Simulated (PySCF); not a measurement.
C7H19PSi2.
Numbering: `[CH3:1][C@@H:2]([CH2:3][CH:4]1[CH2:5][CH2:6][CH2:7]1)[Si@@H:8]([SiH3:9])[PH2:10]` (hydrogens: H11, H12, H13 on C1; H14 on C2; H15, H16 on C3; H17 on C4; H18, H19 on C5; H20, H21 on C6; H22, H23 on C7; H24 on Si8; H25, H26, H27 on Si9; H28, H29 on P10)

A GFN2-xTB structure was refined with PBE0-D3(BJ)/def2-SVP geometry optimisation, gas phase in PySCF. Its GFN2-xTB values:

| coordinate | GFN2-xTB |
| --- | --- |
| C1–H11 | 1.088 Å |
| C2–Si8 | 1.922 Å |
| C2–H14 | 1.097 Å |
| C3–H16 | 1.093 Å |
| C4–H17 | 1.092 Å |
| C5–H18 | 1.088 Å |
| C5–H19 | 1.088 Å |
| C6–H20 | 1.088 Å |
| C6–H21 | 1.088 Å |
| C7–H22 | 1.090 Å |
| C7–H23 | 1.089 Å |
| Si8–Si9 | 2.332 Å |
| Si8–P10 | 2.255 Å |
| Si8–H24 | 1.480 Å |
| Si9–H25 | 1.464 Å |
| P10–H28 | 1.381 Å |
| C1–C2–C3 | 111.5° |
| C2–C3–C4 | 112.9° |
| C2–Si8–P10 | 103.8° |
| C3–C4–C5 | 115.8° |
| C3–C4–C7 | 115.7° |
| C4–C7–C6 | 89.8° |
| C5–C6–C7 | 89.8° |
| Si9–Si8–P10 | 116.5° |
| C1–C2–C3–C4 | -83° |
| C3–C4–C5–C6 | 126° |
| C3–C4–C7–C6 | -127° |
| C4–C5–C6–C7 | -8° |

**Question.** How do these coordinates change at the PBE0-D3(BJ)/def2-SVP level?

**Answer.** 
```tsv
coordinate	PBE0-D3(BJ)/def2-SVP (Å or °)	change
P10–H28	1.429	+0.048
Si9–H25	1.497	+0.033
Si8–P10	2.276	+0.021
Si8–H24	1.501	+0.021
C2–Si8	1.903	-0.019
C1–H11	1.103	+0.015
C5–H18	1.102	+0.014
C3–H16	1.106	+0.013
C7–H22	1.103	+0.013
C5–H19	1.101	+0.013
C6–H20	1.101	+0.013
C6–H21	1.100	+0.012
C7–H23	1.101	+0.012
Si8–Si9	2.344	+0.012
C4–H17	1.103	+0.011
C2–H14	1.107	+0.010
Si9–Si8–P10	110.7	-5.8
C2–Si8–P10	108.4	+4.6
C3–C4–C7	118.9	+3.2
C3–C4–C5	118.9	+3.1
C1–C2–C3	113.3	+1.8
C2–C3–C4	114.3	+1.4
C4–C7–C6	88.5	-1.3
C5–C6–C7	88.5	-1.3
C1–C2–C3–C4	-65	+18
C3–C4–C5–C6	141	+15
C3–C4–C7–C6	-141	-14
C4–C5–C6–C7	-19	-11
```

The energy falls by 5.4 kcal/mol over 12 energy and gradient evaluations, the largest force component goes from 0.0199 to 3.9e-04 Eh/bohr, and the atoms move by 0.480 Å rms after alignment. The bond that changes most is P10–H28 (three-coordinate phosphorus to P–H hydrogen), which lengthens by 0.048 Å. Bonds longer at the end by more than 0.005 Å: 21 of 29; shorter: 1. Among the dihedrals that turn most is H14–C2–C3–H16, from 158° to 179°. Rotational constants go from 1298, 406.4, 342.6 to 1309, 376.8, 322.4 MHz.

The run used 247 basis functions and 78 SCF cycles in all. The run took 9.9 min wall on one thread, Arm Neoverse V1 (shared host).

Not checked by PBE0-D3(BJ)/def2-SVP frequencies. The numbers are those of one conformer.
